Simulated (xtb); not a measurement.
OV, quartet, geometry from GFN2-xTB (such geometries of metal compounds can be far from the true shape).

xtb was given this input:
```
$ xtb mol.xyz --gfn 2 --uhf 3 --opt --json

# file mol.xyz
2

V     -0.00000000    -0.00000000    -0.39310740
O      0.00000000     0.00000000     1.13018377
```

Task: What does this run give for the total energy at the end of the optimisation, dipole moment?

Result: 
```yaml
total_energy_at_the_end_of_the_optimisation: -5.8654 Eh
dipole_moment: 7.17 D
```
